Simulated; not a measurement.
Os, 76 electrons, occupied as [Xe] 4f14 5d6 6s2 (the NIST ground configuration).

Calculated with a radial shooting solver on a logarithmic mesh with Libxc functionals: scalar-relativistic Kohn-Sham, exchange-only PBE, spin-polarised, spherical densities, point nucleus; open shells are filled with parallel spins first (spin-orbit coupling, left out, can overturn this in heavy ions).

Energy parts (hartree):
| part | energy |
|---|---|
| total | -17249.4040 |
| kinetic | 19128.1876 |
| electron-nucleus | -42763.5534 |
| Hartree | 6719.6173 |
| exchange | -333.6556 |

Orbitals (lengths in bohr, moments of r in powers of bohr; r(90%) holds 90 % of the orbital's charge):
orbital  occ.  eigenvalue (hartree)      <r^2>   <1/r>  r(90%)
1s down     1             -2715.089  0.0004332   90.51  0.0323
1s up       1             -2715.088  0.0004332   90.51  0.0323
2s up       1             -472.8232   0.006639   21.18   0.116
2s down     1             -472.8153   0.006639   21.18   0.116
2p up       3             -411.6569   0.005532   19.05   0.110
2p down     3             -411.6506   0.005532   19.05   0.110
3s up       1             -109.9905    0.04298   7.848   0.284
3s down     1             -109.9881    0.04298   7.848   0.284
3p up       3             -92.03569    0.04388   7.211   0.291
3p down     3             -92.03287    0.04388   7.211   0.291
3d up       5             -71.99592    0.03637   6.804   0.273
3d down     5             -71.99057    0.03637   6.804   0.273
4s up       1             -23.17122     0.2104   3.347   0.619
4s down     1             -23.16379     0.2105   3.346   0.620
4p up       3             -17.28335     0.2400   3.033   0.667
4p down     3             -17.27641     0.2400   3.032   0.667
4d up       5              -9.97995     0.2770   2.706   0.732
4d down     5              -9.97165     0.2767   2.707   0.731
5s up       1              -3.35400      1.143   1.331    1.45
5s down     1              -3.28278      1.128   1.342    1.44
4f up       7              -1.86824     0.3854   2.237   0.913
5p up       3              -1.86775      1.562   1.122    1.71
4f down     7              -1.85290     0.3797   2.244   0.905
5p down     3              -1.77519      1.540   1.134    1.70
5d up       5              -0.23936      3.907  0.7334    2.85
6s up       1              -0.22463      9.974  0.4331    4.41
6s down     1              -0.16654      12.12  0.3949    4.93
5d down     1              -0.13506      4.600  0.7091    3.14

The highest occupied level is 5d down at -3.675 eV. For comparison, the ionisation energy in NIST's Atomic Spectra Database is 8.438 eV (measured). In exact Kohn-Sham theory the highest level is minus the ionisation energy, but local and semilocal functionals leave it too shallow, through self-interaction and a potential that decays too fast; potentials with the right tail come closer. The density falls to 0.001 e/bohr^3 at r = 4.67 bohr.

Cost: the calculation behind this took 0.31 s (wall time) on one thread (processor not recorded).
